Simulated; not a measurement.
The numbers below are computed, except where a source is named.
Question: The table gives one normalised radial function P(r) = r R(r) (large component) of Fm3+ in [Rn] 5f9 6d1 7s1 (r in bohr). Level of theory: Dirac Kohn-Sham, BLYP, spin-unpolarised, spherical densities, point nucleus; open shells fill j = l - 1/2 first (a radial shooting solver on a logarithmic mesh with Libxc functionals).

| r | P |
|---|---|
| 0.0005029 | 0.0114 |
| 0.0005854 | 0.0128 |
| 0.000687 | 0.0145 |
| 0.0007998 | 0.0164 |
| 0.000931 | 0.0185 |
| 0.001093 | 0.0211 |
| 0.001272 | 0.0239 |
| 0.001493 | 0.0274 |
| 0.001738 | 0.0312 |
| 0.002023 | 0.0357 |
| 0.002374 | 0.0412 |
| 0.002764 | 0.0474 |
| 0.003217 | 0.0545 |
| 0.003776 | 0.0633 |
| 0.004395 | 0.0729 |
| 0.005117 | 0.0840 |
| 0.006005 | 0.0972 |
| 0.006991 | 0.1114 |
| 0.008203 | 0.1279 |
| 0.00955 | 0.1446 |
| 0.01112 | 0.1618 |
| 0.01305 | 0.1792 |
| 0.01519 | 0.1936 |
| 0.01768 | 0.2038 |
| 0.02075 | 0.2069 |
| 0.02416 | 0.1993 |
| 0.02812 | 0.1778 |
| 0.033 | 0.1370 |
| 0.03842 | 0.0792 |
| 0.04509 | -0.0002 |
| 0.05249 | -0.0875 |
| 0.0611 | -0.1753 |
| 0.0717 | -0.2499 |
| 0.08348 | -0.2832 |
| 0.09718 | -0.2606 |
| 0.114 | -0.1657 |
| 0.1328 | -0.0155 |
| 0.1558 | 0.1720 |
| 0.1814 | 0.3247 |
| 0.2111 | 0.3933 |
| 0.2478 | 0.3269 |
| 0.2885 | 0.1289 |
| 0.3358 | -0.1502 |
| 0.3941 | -0.4278 |
| 0.4588 | -0.5657 |
| 0.5341 | -0.5065 |
| 0.6268 | -0.2268 |
| 0.7296 | 0.1713 |
| 0.8562 | 0.6000 |
| 0.9968 | 0.9018 |
| 1.16 | 1.0362 |
| 1.362 | 0.9940 |
| 1.585 | 0.8271 |
| 1.846 | 0.6049 |
| 2.166 | 0.3789 |
| 2.521 | 0.2116 |
| 2.935 | 0.1019 |
| 3.445 | 0.0394 |
| 4.01 | 0.0132 |
| 4.706 | 0.0033 |
| 5.478 | 0.0007 |
| 6.378 | 0.0001 |
| 7.484 | 0.0000 |
| 8.713 | 0.0000 |

Which n and l does it have? It may be an empty orbital.

Answer: n = 6, l = 1: the number of nodes gives n - l - 1 = 4, the rise at small r points to l (for j = l - 1/2 the large component starts as r^gamma with gamma = sqrt(l^2 - (Z/c)^2) = 0.68 and the r^(l+1) term takes over further out; the orbital of l - 1 with the same j starts with the same power, but with a larger coefficient, and does not steepen), and the extent must fit the shell. The curve is that of 6p1/2; the two j differ most near the nucleus, where j = l - 1/2 has the larger amplitude, and in heavy atoms j = l - 1/2 is also the more compact. 6p1/2: eigenvalue -73.783 eV, 4 radial nodes at r = 0.0451, 0.135, 0.310, 0.686 bohr, <r> = 1.33 bohr, 90 % of the charge inside 1.90 bohr.

Cost: the run behind this took 0.26 s of wall time on one thread (processor not recorded).
